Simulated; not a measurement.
A van 't Hoff estimate for BH2(CH3) + C3H7I ⇌ BH2I + C4H10

Gas-phase species: BH2(CH3), singlet; C3H7I (2-iodopropane) `CC(C)I`, singlet; BH2I `BI`, singlet; C4H10 (isobutane) `CC(C)C`, singlet. The partners trade CH3 for I: B–CH3 and C–I bonds give way to B–I and C–CH3.

The electronic reaction energy at CCSD(T)/def2-TZVPP is -67.8 kJ/mol. Shapes: PBE0-D4/def2-TZVP. Programs: an electronic-structure code. Enthalpy and entropy come from rigid-rotor, harmonic-oscillator sums on unscaled PBE0-D4/def2-TZVP wavenumbers, ideal gases at 1 bar. Symmetry numbers: BH2(CH3) 1, C3H7I 1, BH2I 2, C4H10 3. R = 8.3145 J/(mol K).

```
T (K)  ΔH (kJ/mol)  ΔS (J/(mol K))
  500        -64.2           -25.5
  700            ?               ?
  900        -65.5           -27.4
```

Task: Work out ln K at 500 and 900 K, and from these estimate it at 700 K.

Result: 
1. 500 K: ΔG = -64.2 − 500 × (-25.5)/1000 = -51.5 kJ/mol; ln K = −ΔG/RT = +12.39.
2. 900 K: ΔG = -65.5 − 900 × (-27.4)/1000 = -40.8 kJ/mol; ln K = −ΔG/RT = +5.45.
3. Slope against 1000/T: (+5.45 − (+12.39))/(1.1111 − 2.0000) = +7.81, that is −ΔH/R with ΔH near -65 kJ/mol.
4. 700 K: ln K = +12.39 + (+7.81) × (1.4286 − 2.0000) = +7.93.

The full sums give ΔH = -64.9 kJ/mol, ΔS = -26.7 J/(mol K), ΔG = -46.2 kJ/mol and ln K = +7.94 at 700 K, so the line is off by -0.01 in ln K; without rounding the miss is -0.02, from the change of ΔH with temperature. The products are favoured over this whole range. An error of 10 kJ/mol in the energy moves ln K by 1.7 at 700 K. Soft modes are treated as harmonic, which can err either way at these temperatures; the lowest are those of BH2(CH3) (172 cm⁻¹), C3H7I (250 cm⁻¹), C4H10 (214 cm⁻¹). Other reactions of these species are left aside. For atoms past krypton def2 sets carry core potentials with scalar relativity. Outer-core shells of I are correlated, in sets that cover them unevenly.

Wall-clock times with 4 to 14 atoms in the input: CCSD(T)/def2-TZVPP single point (4 runs), 2.2 s to 2.6 min each; PBE0-D4/def2-TZVP vibrational analysis (4 runs), 7.5 s to 2 min each. They ran on 2 to 4 threads of various Arm Neoverse and Intel Xeon processors (where recorded). Launch command of the longest: `dft run in.yaml --threads 4 --pin off --events-out ev --progress --plain --max-ram 10444MiB`. This isn't a like-for-like benchmark. Some hosts were shared, so the times are rough. The program was a development build.
